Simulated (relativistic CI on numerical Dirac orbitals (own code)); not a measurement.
# Energy levels of Og LXXXII

Computed by Dirac-Coulomb-Breit CI, separate exchange-only KLI orbitals for each configuration, QED by a radiative potential, unscaled Slater integrals (own radial code, finite nucleus).

Configuration list (outside the closed core [Ar] 3d10): 4s2 4p6 4d, 4s2 4p6 4f, 4s2 4p5 4d2, 4s2 4p5 4d 4f, 4s 4p6 4d2, 4s 4p6 4d 4f, 4s2 4p6 5s, 4s2 4p6 5p, 4s2 4p5 4d 5s, 4s2 4p6 5d, 4s2 4p6 5f, 4s2 4p6 5g, 4s2 4p5 4d 5p, 4s 4p6 4f 5s, 4p6 4d2 4f, 4s2 4p6 6s, 4s2 4p5 4d 5d, 4p6 4d3, 4p5 4d4, 4p5 4d3 4f, 4p6 4d 4f2, 4p6 4f3, 4p5 4d2 4f2, 4p5 4d 4f3, 4p6 4f2 5s, 4s 4p6 4f2, 4s 4p5 4f3, 4s 4p6 4f 5p, 4s 4p5 4f2 5p, 4p6 4f2 5p. Double excitations out of closed p, d and f shells are left out; levels of such configurations are missing from the list, as are those of other unlisted configurations, and high levels can miss mixing partners. These lack a partner that the ground configuration has and come out too high: 4s2 4p5 4d 5s, 4s2 4p5 4d 5p, 4s2 4p5 4d 5d, 4s2 4p6 5d, 4s2 4p6 5f.

The lowest level is 4s2 4p6 4d 2D_3/2, with 100 % of that term; Hund's rules for 4s2 4p6 4d give 2D with J = 3/2, in agreement.

| No. | Configuration | Term | J | E (Ry) | % | Next component (%) | Landé g | jj configuration (%) |
| --- | --- | --- | --- | --- | --- | --- | --- | --- |
| 1 | 4s2 4p6 4d | 2D | 3/2 | 0.0000 | 100 |  | 0.783 | 4d3/2 (100) |
| 2 | 4s2 4p6 4d | 2D | 5/2 | 15.5839 | 100 |  | 1.185 | 4d5/2 (100) |
| 3 | 4s2 4p5 4d2 | 4D° | 3/2 | 23.9682 | 33 | 27 4F° | 0.930 | 4p3/2^3 4d3/2^2 (100) |
| 4 | 4s2 4p5 4d2 | 4D° | 1/2 | 24.3814 | 74 | 23 2P° | 0.196 | 4p3/2^3 4d3/2^2 (99) |
| 5 | 4s2 4p5 4d2 | 4F° | 5/2 | 24.5329 | 31 | 25 2D° | 0.990 | 4p3/2^3 4d3/2^2 (99) |
| 6 | 4s2 4p5 4d2 | 2G° | 7/2 | 24.6170 | 36 | 28 2F° | 1.011 | 4p3/2^3 4d3/2^2 (100) |
| 7 | 4s2 4p5 4d2 | 2P° | 3/2 | 25.9684 | 38 | 17 4P° | 1.301 | 4p3/2^3 4d3/2^2 (100) |
| 8 | 4s2 4p5 4d2 | 4D° | 5/2 | 39.0887 | 46 | 21 2F° | 1.253 | 4p3/2^3 4d3/2 4d5/2 (99) |
| 9 | 4s2 4p5 4d2 | 4G° | 9/2 | 39.4876 | 69 | 21 2G° | 1.158 | 4p3/2^3 4d3/2 4d5/2 (100) |
| 10 | 4s2 4p5 4d2 | 4F° | 7/2 | 39.6797 | 43 | 29 4D° | 1.228 | 4p3/2^3 4d3/2 4d5/2 (99) |
| 11 | 4s2 4p5 4d2 | 4D° | 3/2 | 40.0007 | 47 | 33 2D° | 1.095 | 4p3/2^3 4d3/2 4d5/2 (99) |
| 12 | 4s2 4p5 4d2 | 4P° | 5/2 | 40.0343 | 36 | 33 2F° | 1.193 | 4p3/2^3 4d3/2 4d5/2 (100) |
| 13 | 4s2 4p5 4d2 | 2H° | 11/2 | 40.1281 | 77 | 23 4G° | 1.117 | 4p3/2^3 4d3/2 4d5/2 (100) |
| 14 | 4s2 4p5 4d2 | 2G° | 7/2 | 40.2230 | 45 | 30 2F° | 1.066 | 4p3/2^3 4d3/2 4d5/2 (100) |
| 15 | 4s2 4p5 4d2 | 2S° | 1/2 | 40.5654 | 37 | 29 4P° | 1.610 | 4p3/2^3 4d3/2 4d5/2 (100) |
| 16 | 4s2 4p5 4d2 | 2G° | 7/2 | 40.9377 | 35 | 32 2F° | 1.107 | 4p3/2^3 4d3/2 4d5/2 (100) |
| 17 | 4s2 4p5 4d2 | 4D° | 5/2 | 40.9682 | 47 | 39 2D° | 1.229 | 4p3/2^3 4d3/2 4d5/2 (98) |
| 18 | 4s2 4p5 4d2 | 4S° | 3/2 | 41.2140 | 39 | 27 2D° | 1.470 | 4p3/2^3 4d3/2 4d5/2 (100) |
| 19 | 4s2 4p5 4d2 | 2G° | 9/2 | 41.2710 | 66 | 21 2H° | 1.082 | 4p3/2^3 4d3/2 4d5/2 (100) |
| 20 | 4s2 4p5 4d2 | 2F° | 5/2 | 41.5651 | 43 | 42 4s2 4p6 4f 2F° | 0.883 | 4p3/2^3 4d3/2 4d5/2 (57) |
| 21 | 4s2 4p5 4d2 | 2D° | 3/2 | 43.1787 | 49 | 23 4F° | 0.865 | 4p3/2^3 4d3/2 4d5/2 (99) |
| 22 | 4s2 4p5 4d2 | 2P° | 1/2 | 43.7951 | 74 | 20 4D° | 0.613 | 4p3/2^3 4d3/2 4d5/2 (99) |
| 23 | 4s2 4p6 4f | 2F° | 5/2 | 45.9713 | 55 | 35 4s2 4p5 4d2 2F° | 0.864 | 4f5/2 (55) |
| 24 | 4s2 4p6 4f | 2F° | 7/2 | 48.8343 | 95 | 2 4s2 4p5 4d2 4D° | 1.135 | 4f7/2 (95) |
| 25 | 4s2 4p5 4d2 | 4G° | 11/2 | 54.9901 | 77 | 23 2H° | 1.216 | 4p3/2^3 4d5/2^2 (100) |
| 26 | 4s2 4p5 4d2 | 2D° | 5/2 | 55.4486 | 53 | 18 4P° | 1.201 | 4p3/2^3 4d5/2^2 (100) |
| 27 | 4s2 4p5 4d2 | 4F° | 9/2 | 55.6834 | 53 | 41 2G° | 1.201 | 4p3/2^3 4d5/2^2 (100) |
| 28 | 4s2 4p5 4d2 | 2F° | 7/2 | 56.0105 | 49 | 42 4D° | 1.234 | 4p3/2^3 4d5/2^2 (98) |
| 29 | 4s2 4p5 4d2 | 2P° | 1/2 | 56.2939 | 60 | 26 2S° | 1.079 | 4p3/2^3 4d5/2^2 (100) |
| 30 | 4s2 4p5 4d2 | 2P° | 3/2 | 57.6845 | 54 | 23 2D° | 1.281 | 4p3/2^3 4d5/2^2 (100) |
| 31 | 4s2 4p5 4d2 | 2F° | 7/2 | 57.7696 | 48 | 29 4D° | 1.165 | 4p3/2^3 4d5/2^2 (97) |
| 32 | 4s2 4p5 4d2 | 2P° | 3/2 | 59.1102 | 58 | 17 2D° | 1.258 | 4p3/2^3 4d5/2^2 (99) |
| 33 | 4s2 4p5 4d2 | 2D° | 5/2 | 59.4051 | 59 | 15 2F° | 1.159 | 4p3/2^3 4d5/2^2 (99) |
| 34 | 4s2 4p5 4d 4f | 4G | 5/2 | 66.2636 | 82 | 13 2F | 0.625 | 4p3/2^3 4d3/2 4f5/2 (100) |
| 35 | 4s2 4p5 4d 4f | 2I | 11/2 | 67.2237 | 48 | 32 4I | 0.958 | 4p3/2^3 4d3/2 4f5/2 (100) |
| 36 | 4s2 4p5 4d 4f | 4H | 7/2 | 67.4256 | 36 | 32 4G | 0.862 | 4p3/2^3 4d3/2 4f5/2 (98) |
| 37 | 4s2 4p5 4d 4f | 4F | 3/2 | 67.6894 | 32 | 26 2D | 0.866 | 4p3/2^3 4d3/2 4f5/2 (100) |
| 38 | 4s2 4p5 4d 4f | 4D | 1/2 | 67.7222 | 60 | 34 2P | 0.335 | 4p3/2^3 4d3/2 4f5/2 (99) |
| 39 | 4s2 4p5 4d 4f | 2H | 9/2 | 67.7975 | 31 | 31 4H | 0.909 | 4p3/2^3 4d3/2 4f5/2 (100) |
| 40 | 4s2 4p5 4d 4f | 2D | 5/2 | 67.8773 | 29 | 25 4F | 1.007 | 4p3/2^3 4d3/2 4f5/2 (99) |
| 41 | 4s2 4p5 4d 4f | 2F | 7/2 | 68.1134 | 32 | 28 2G | 1.014 | 4p3/2^3 4d3/2 4f5/2 (100) |
| 42 | 4s2 4p5 4d 4f | 4F | 3/2 | 68.6690 | 68 | 18 2D | 0.579 | 4p3/2^3 4d3/2 4f5/2 (97) |
| 43 | 4s2 4p5 4d 4f | 4G | 5/2 | 68.7119 | 30 | 28 4F | 0.886 | 4p3/2^3 4d3/2 4f5/2 (99) |
| 44 | 4s2 4p5 4d 4f | 2H | 9/2 | 69.0648 | 39 | 28 4H | 0.986 | 4p3/2^3 4d3/2 4f5/2 (100) |
| 45 | 4s2 4p5 4d 4f | 4G | 7/2 | 69.2614 | 29 | 28 2G | 0.945 | 4p3/2^3 4d3/2 4f5/2 (99) |

Energies count from the lowest computed level; ° marks odd parity. Filled j subshells are mostly left out of the jj labels.

The mean weight of the leading LS term, summed over parents, in these 45 levels is 52 %, and that of the leading jj configuration (from the same eigenvectors) 97 %, so jj coupling describes them better and the LS labels are nominal.

At this charge energies of transitions that change n are usually good to better than 1 %, and those within a shell (Δn = 0) to a few per cent.

LS names give the leading component of a level, which can be under half, so a name can repeat, a term be missing and a line seem to break the LS rules.

Timing: the run behind this took 14 s on one thread of Arm Neoverse V1. The host was shared with other jobs.
